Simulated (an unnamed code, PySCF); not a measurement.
C₂H₉NOSi, singlet, geometry from GFN2-xTB, with bond 10-3 at 1.8 times its length. Base run: CASSCF(6,6)/6-31G run with PySCF.

Here is a job for PySCF.
```python
from pyscf import gto, scf, mcscf
import numpy

mol = gto.Mole()
mol.atom = '''
    Si    0.312556    0.127297   -0.463401
    C     1.887554   -0.915005   -0.309275
    N     0.359202    1.733085    0.187368
    O    -0.766951   -0.747428    0.380255
    C    -2.104879   -0.430676    0.616102
    H    -0.084718    0.341137   -1.859320
    H     1.775878   -1.883669   -0.783731
    H     2.160315   -1.088483    0.727509
    H     2.718572   -0.408465   -0.789963
    H     1.468261    2.946388   -0.574482
    H     0.391489    1.835758    1.190471
    H    -2.696511   -0.574412   -0.291392
    H    -2.478071   -1.095863    1.396355
    H    -2.212937    0.606617    0.938982
'''
mol.basis = '6-31g'
mol.charge = 0
mol.spin = 0
mol.verbose = 4
mol.build()

mf = scf.RHF(mol)
mf.kernel()
mc = mcscf.CASSCF(mf, 6, 6)
mc.fix_spin_(ss=0.0)
mc.kernel()
occ = numpy.linalg.eigvalsh(mc.fcisolver.make_rdm1(mc.ci, mc.ncas, mc.nelecas))[::-1]
ss = mc.fcisolver.spin_square(mc.ci, mc.ncas, mc.nelecas)[0]
print('natural occupations', occ.round(4), ' <S^2>', round(ss, 4))
```

Programs used: unnamed code, PySCF; a row that names a program was run with it.

Each row names what was changed in the base input (with any setting that the change needs).

```
change                                                ΔE vs base (mEh)            natural occupations  <S^2> of the state        outcome
----------------------------------------------------  ----------------  -----------------------------  ------------------  -------------
base                                                             0.000  1.98 1.98 1.83 0.17 0.02 0.02                0.00      converged
conv_tol = 1e-5                                                  0.000  1.98 1.98 1.83 0.17 0.02 0.02                0.00      converged
code = unnamed                                                    0.021                              -                   -      converged
active space = 4 electrons, 6 orbitals                      (withheld)                     (withheld)                0.00      converged
solver = newton                                                  0.000  1.98 1.98 1.83 0.17 0.02 0.02                0.00      converged
active space = 10 electrons, 8 orbitals                              -                              -                   -  not converged
code = unnamed; correction = SC-NEVPT2, all electrons            -401.2                              -                   -      converged
active space = 10 electrons, 9 orbitals                              -                              -                   -  not converged
fix_spin_ = off                                                  0.000  1.98 1.98 1.83 0.17 0.02 0.02                0.00      converged
orbitals = fixed (CASCI); correction = SC-NEVPT2            (withheld)                     (withheld)                0.00      converged
state_average = 2 states                                         8.151                              -                   -      converged
```

**Question.** Fill in the missing entries.

**Answer.** 
- active space = 4 electrons, 6 orbitals, ΔE vs base (mEh): 20.992
- active space = 4 electrons, 6 orbitals, natural occupations: 1.98 1.80 0.20 0.02 0.00 0.00
- orbitals = fixed (CASCI); correction = SC-NEVPT2, ΔE vs base (mEh): -403.5
- orbitals = fixed (CASCI); correction = SC-NEVPT2, natural occupations: 2.00 2.00 1.92 0.08 0.00 0.00

Active orbitals are taken around the Fermi level unless the row says otherwise; CASSCF can end in different local minima, and two programs can end on different orbitals. State-averaged rows give the lowest state.

The unnamed code warned in this series: other orbitals give a lower active-space energy.
